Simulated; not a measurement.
Excited configurations of the plutonium ion Pu3+: one electron is placed in a higher orbital outside [Rn] 5f4. The ground configuration is [Rn] 5f5. Method: scalar-relativistic Kohn-Sham, PBE, spin-polarised, spherical densities, finite nucleus; open shells are filled with parallel spins first (spin-orbit coupling, left out, can overturn this in heavy ions); Fermi nuclear charge, rms radius 5.8948 fm; computed with a radial shooting solver on a logarithmic mesh with Libxc functionals. Excitation = E - E(ground); binding = E(ion) - E, where the ion is the core of charge +4; n* = 4/sqrt(2 binding) in atomic units, and the quantum defect is n - n*.

\begin{tabular}{lrrrrr}
outer orbital & excitation (eV) & binding (eV) & n* & quantum defect & eigenvalue (eV) \\ \hline
6d & 7.390 & 29.393 & 2.721 & 3.279 & -24.897 \\
6f & 22.923 & 13.860 & 3.963 & 2.037 & -11.717 \\
7s & 8.450 & 28.332 & 2.772 & 4.228 & -24.998 \\
7p & 15.160 & 21.622 & 3.173 & 3.827 & -19.042 \\
7d & 21.896 & 14.887 & 3.824 & 3.176 & -13.161 \\
7f & 27.617 & 9.165 & 4.874 & 2.126 & -8.019 \\
\end{tabular}

The Delta-SCF ionisation energy is 36.783 eV (NIST Atomic Spectra Database: 35.0 eV, semi-empirical). Self-interaction in the functional shifts the binding energies and quantum defects, so they are the method's values and not measured ones. Open shells are spherical and high-spin; term and fine-structure splittings are not resolved. Spin-orbit splitting is averaged out at the scalar-relativistic level.

Timing: 8 timed runs behind this took 0.24 to 0.28 s of wall time each (median 0.25 s), on one thread (processor not recorded).
